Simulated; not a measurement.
Reaction (formal hydrolysis of a B–N bond): `CB(N)[SiH3]` + H₂O → `CB(O)[SiH3]` + NH₃

Program: an electronic-structure code. Geometries: PBE0-D4/def2-TZVP. ΔE: electronic, gas phase. CCSD(T)/CBS adds triple-zeta CCSD(T) − MP2 to the extrapolated MP2 energy (def2 sets, frozen cores). This one scheme is used for every species. DFT in def2-TZVPP. B3LYP here is the variant with VWN-RPA as its local correlation; programs differ in this. HSE06 is defined as in plane-wave codes. One conformer a species, not always the lowest.

```
             level  ΔE (kJ/mol)  difference from CCSD(T)/CBS
            B97M-V         -6.2                         -8.9
          HSE06-D4          2.4                         -0.3
             B3LYP         -3.2                         -5.9
           r2SCAN0         -0.5                         -3.2
             BHLYP         -2.8                         -5.5
RPA@PBE/def2-TZVPP         -1.4                         -4.1
SCS-MP2/def2-TZVPP          0.1                         -2.6
CCSD(T)/def2-TZVPP          0.2                         -2.5
     HF/def2-QZVPP         -6.9                         -9.6
SCS-MP2/def2-QZVPP          1.5                         -1.2
       CCSD(T)/CBS          2.7                            0
```

Largest T1 diagnostic among the species: 0.013.

Leaving LDA and LC-ωPBE aside and taking each functional with its dispersion term where it has one, the values, not all of them listed here, spread over 8.8 kJ/mol, from B97M-V to revPBE-D4. LDA lies +4.4 kJ/mol from PBE without D4. In def2-TZVPP, CCSD(T) changes the Hartree–Fock value by +7.2 kJ/mol (the triples alone add +0.6 kJ/mol) and MP2 changes it by +9.7 kJ/mol. The D4 term adds +3.2 kJ/mol with B3LYP and +1.7 kJ/mol with PBE0; it sums over pairs of atoms, weighted by their polarisabilities, and B3LYP, whose exchange is more repulsive, gets the larger term.

CCSD(T)/CBS has its own doubt, a few kJ/mol and more with outer-core shells, so smaller differences from it don't rank the levels.

Wall-clock times of runs on species here (3 to 12 atoms): revPBE-D4/def2-TZVPP single point (4 runs), 0.2 to 4 s each; PBE-D4/def2-TZVPP single point (4 runs), 0.25 to 4.8 s each; CCSD(T)/def2-QZVPP single point (2 runs), 1.4 to 10 s each; B97M-V/def2-TZVPP single point (4 runs), 0.55 to 17 s each; MP2/def2-QZVPP single point (2 runs), 36 to 39 s each; CCSD(T)/def2-TZVPP single point (4 runs), 0.3 s to 12 min each. They ran on 2 threads of various AMD EPYC, Arm Neoverse and Intel Xeon processors (where recorded). Some hosts were shared, so the times are rough. The program was a development build.
